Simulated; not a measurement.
The numbers below are computed, except where a source is named.
Species: Rb II. Configuration: [Kr]. Code: a radial shooting solver on a logarithmic mesh with Libxc functionals. Model: Dirac Kohn-Sham, LDA (Slater exchange, Perdew-Wang correlation), spin-unpolarised, spherical densities, finite nucleus; Fermi nuclear charge, rms radius 4.2036 fm.

Normalised radial functions P(r) = r R(r) (large component), r in bohr:

r           3p1/2
0.003005   0.0084
0.003944   0.0129
0.005136   0.0199
0.006688   0.0308
0.008708   0.0476
0.01134    0.0736
0.01476    0.1127
0.01923    0.1704
0.02524    0.2552
0.03286    0.3664
0.04279    0.5043
0.05572    0.6547
0.07255    0.7825
0.09447    0.8261
0.123      0.7060
0.1615     0.3434
0.2102    -0.2298
0.2738    -0.8840
0.3565    -1.3802
0.4642    -1.5093
0.6044    -1.2498
0.787     -0.7875
1.033     -0.3570
1.345     -0.1156
1.752     -0.0243
2.281     -0.0030
2.97      -0.0002
3.867     0.0000
5.035     0.0000

3p1/2: eigenvalue -236.46 eV, 1 radial node at r = 0.191 bohr, <r> = 0.512 bohr, 90 % of the charge inside 0.781 bohr.

Cost: the run behind this took 0.12 s on one thread (processor not recorded).
